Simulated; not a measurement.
`CCOB(F)Cl` + H₂ → `CCOBF` + HCl  (hydrogenolysis of a B–Cl bond)

Isolated molecules relaxed with PBE0-D4/def2-TZVP; ΔE leaves out vibrations. CCSD(T)/CBS adds triple-zeta CCSD(T) − MP2 to the extrapolated MP2 energy (def2 sets, frozen cores). This one scheme is used for every species. DFT in def2-TZVPP. B3LYP here is the variant with VWN-RPA as its local correlation; programs differ in this. HSE06 is defined as in plane-wave codes. Each species was taken in one conformer, which may not be the lowest.

```json
{"level": "LDA (SPW92)", "ΔE (kJ/mol)": "67.1", "difference from CCSD(T)/CBS": "7.1"}
{"level": "PBE-D4", "ΔE (kJ/mol)": "65.4", "difference from CCSD(T)/CBS": "5.4"}
{"level": "revPBE-D4", "ΔE (kJ/mol)": "70.3", "difference from CCSD(T)/CBS": "10.3"}
{"level": "BLYP-D4", "ΔE (kJ/mol)": "63.9", "difference from CCSD(T)/CBS": "3.9"}
{"level": "PBE0-D4", "ΔE (kJ/mol)": "62.8", "difference from CCSD(T)/CBS": "2.8"}
{"level": "r2SCANh-D4", "ΔE (kJ/mol)": "68.1", "difference from CCSD(T)/CBS": "8.1"}
{"level": "r2SCAN0-D4", "ΔE (kJ/mol)": "66.2", "difference from CCSD(T)/CBS": "6.2"}
{"level": "HSE06-D4", "ΔE (kJ/mol)": "62.7", "difference from CCSD(T)/CBS": "2.7"}
{"level": "BHLYP-D4", "ΔE (kJ/mol)": "58.2", "difference from CCSD(T)/CBS": "-1.8"}
{"level": "CAM-B3LYP-D4", "ΔE (kJ/mol)": "57.4", "difference from CCSD(T)/CBS": "-2.6"}
{"level": "ωB97X-V", "ΔE (kJ/mol)": "60.6", "difference from CCSD(T)/CBS": "0.6"}
{"level": "ωB97M-V", "ΔE (kJ/mol)": "62.7", "difference from CCSD(T)/CBS": "2.7"}
{"level": "B2PLYP", "ΔE (kJ/mol)": "56.7", "difference from CCSD(T)/CBS": "-3.3"}
{"level": "PBE-QIDH", "ΔE (kJ/mol)": "61.6", "difference from CCSD(T)/CBS": "1.6"}
{"level": "PBE", "ΔE (kJ/mol)": "59.4", "difference from CCSD(T)/CBS": "-0.6"}
{"level": "revPBE", "ΔE (kJ/mol)": "55.4", "difference from CCSD(T)/CBS": "-4.6"}
{"level": "r2SCAN", "ΔE (kJ/mol)": "67.9", "difference from CCSD(T)/CBS": "7.9"}
{"level": "PBE0", "ΔE (kJ/mol)": "57.6", "difference from CCSD(T)/CBS": "-2.4"}
{"level": "B3LYP", "ΔE (kJ/mol)": "51.3", "difference from CCSD(T)/CBS": "-8.7"}
{"level": "r2SCANh", "ΔE (kJ/mol)": "66.5", "difference from CCSD(T)/CBS": "6.5"}
{"level": "r2SCAN0", "ΔE (kJ/mol)": "64.3", "difference from CCSD(T)/CBS": "4.3"}
{"level": "HSE06", "ΔE (kJ/mol)": "57.7", "difference from CCSD(T)/CBS": "-2.3"}
{"level": "BHLYP", "ΔE (kJ/mol)": "50.3", "difference from CCSD(T)/CBS": "-9.7"}
{"level": "CAM-B3LYP", "ΔE (kJ/mol)": "52.0", "difference from CCSD(T)/CBS": "-8.0"}
{"level": "LC-ωPBE", "ΔE (kJ/mol)": "55.5", "difference from CCSD(T)/CBS": "-4.5"}
{"level": "RPA@PBE/def2-TZVPP", "ΔE (kJ/mol)": "54.5", "difference from CCSD(T)/CBS": "-5.5"}
{"level": "HF/def2-SVP", "ΔE (kJ/mol)": "50.5", "difference from CCSD(T)/CBS": "-9.5"}
{"level": "CCSD/def2-SVP", "ΔE (kJ/mol)": "62.5", "difference from CCSD(T)/CBS": "2.5"}
{"level": "CCSD(T)/def2-SVP", "ΔE (kJ/mol)": "66.0", "difference from CCSD(T)/CBS": "6.0"}
{"level": "HF/def2-TZVPP", "ΔE (kJ/mol)": "42.7", "difference from CCSD(T)/CBS": "-17.3"}
{"level": "MP2/def2-TZVPP", "ΔE (kJ/mol)": "66.4", "difference from CCSD(T)/CBS": "6.4"}
{"level": "SCS-MP2/def2-TZVPP", "ΔE (kJ/mol)": "59.2", "difference from CCSD(T)/CBS": "-0.8"}
{"level": "CCSD/def2-TZVPP", "ΔE (kJ/mol)": "53.8", "difference from CCSD(T)/CBS": "-6.2"}
{"level": "CCSD(T)/def2-TZVPP", "ΔE (kJ/mol)": "58.6", "difference from CCSD(T)/CBS": "-1.4"}
{"level": "HF/def2-QZVPP", "ΔE (kJ/mol)": "41.9", "difference from CCSD(T)/CBS": "-18.1"}
{"level": "MP2/def2-QZVPP", "ΔE (kJ/mol)": "67.0", "difference from CCSD(T)/CBS": "7.0"}
{"level": "SCS-MP2/def2-QZVPP", "ΔE (kJ/mol)": "59.8", "difference from CCSD(T)/CBS": "-0.2"}
{"level": "HF/CBS(def2)", "ΔE (kJ/mol)": "41.8", "difference from CCSD(T)/CBS": "-18.2"}
{"level": "MP2/CBS(def2)", "ΔE (kJ/mol)": "67.8", "difference from CCSD(T)/CBS": "7.8"}
{"level": "CCSD/CBS(def2)", "ΔE (kJ/mol)": "55.2", "difference from CCSD(T)/CBS": "-4.8"}
{"level": "CCSD(T)/CBS", "ΔE (kJ/mol)": "60.0", "difference from CCSD(T)/CBS": "0"}
```

Largest T1 diagnostic among the species: 0.012.

Leaving LDA and LC-ωPBE aside and taking each functional with its dispersion term where it has one, the values spread over 13.6 kJ/mol, from B2PLYP to revPBE-D4. LDA lies +7.8 kJ/mol from PBE without D4. In def2-TZVPP, CCSD(T) changes the Hartree–Fock value by +15.9 kJ/mol (the triples alone add +4.8 kJ/mol) and MP2 changes it by +23.7 kJ/mol.

CCSD(T)/CBS has its own doubt, a few kJ/mol and more with outer-core shells, so smaller differences from it don't rank the levels.

Wall times of runs on species here (2 to 11 atoms): CCSD(T)/def2-QZVPP single point (2 runs), 0.15 to 0.95 s each on 2 threads; PBE0-D4/def2-TZVPP single point (4 runs), 0.05 to 2.8 s each on 2 to 4 threads; B3LYP-D4/def2-TZVPP single point (4 runs), 0.1 to 4.3 s each on 2 to 4 threads; HSE06-D4/def2-TZVPP single point, 2.5 s on 4 threads; wB97M-V/def2-TZVPP single point (4 runs), 0.15 to 9 s each on 2 to 4 threads; CCSD(T)/def2-TZVPP single point (4 runs), 0.1 s to 3.5 min each on 2 to 4 threads. The processor was AMD EPYC 7B13 (where recorded). Some hosts were shared, so the times are rough. The program was a development build.
